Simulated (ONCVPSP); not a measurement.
# Building the ONCV potential for nobelium (PBE, scalar-relativistic).

ONCVPSP 4.0.1 input, shortened (lines: element, Z, core and valence counts, functional; n l f; lmax; l rc ep ncon nbas qcut; lloc lpopt rc5 dvloc0; l nproj debl; icmod fcfact rcfact), PBE, scalar-relativistic:

```
  No 102.00   14    3        4      upf
    1    0    2.00
    2    0    2.00
    2    1    6.00
    3    0    2.00
    3    1    6.00
    3    2   10.00
    4    0    2.00
    4    1    6.00
    4    2   10.00
    4    3   14.00
    5    0    2.00
    5    1    6.00
    5    2   10.00
    6    0    2.00
    5    3   14.00
    6    1    6.00
    7    0    2.00
    3
    0    2.60    0.00    4    8    2.10
    1    1.65    0.00    3    7    4.80
    2    2.45    0.03    4    7    3.90
    3    1.35    0.00    4    9   13.30
    3    5    1.35    0.00
    0    2    1.40
    1    3    1.40
    2    1    1.80
    3    0    1.80
    0    0.00    0.00
```

In the d channel the program set the typed energies aside and used 0.050 Ha.

All-electron outer shells of the reference configuration (PBE, scalar-relativistic, ld1.x):

| shell | level (eV) | outermost node (bohr) | outermost maximum (bohr) |
| --- | --- | --- | --- |
| 6p | -25.60 | 0.73 | 1.35 |
| 5f | -5.78 | 0.36 | 0.79 |
| 7s | -4.13 | 1.45 | 3.12 |

(1) Estimate the cutoffs (Ha) at which the residual kinetic energy of the hardest occupied pseudo-wave falls to 1 and 0.1 mHa per electron.

(2) Does the potential have ghost states?

(3) Which valence shell sets the plane-wave cutoff?

(4) Tests: 5f14 6p6 7s1; 5f14 6p6 7s0; 5f13 6p6 7s0; 5f14 6p6 7s0 7p1. Which has the largest error in its energy relative to the reference configuration, and how large is it?

Answers

(1) 68 Ha and 76 Ha.

(2) Ghosts flagged at negative energy: s at -402.3 eV, s at -64.5 eV, d at -19.8 eV; GHOST(+) flagged for p at 95.6 eV. A true bound ghost makes a file unfit for plane-wave use.

(3) 5f: 68 Ha for 1 mHa per electron, against 30 Ha for 6p.

(4) 5f13 6p6 7s0, with +166 meV (all-electron minus pseudo) on +48.54 eV.

Timing: the ONCVPSP run behind this needed 6.6 s on one thread (processor not recorded).
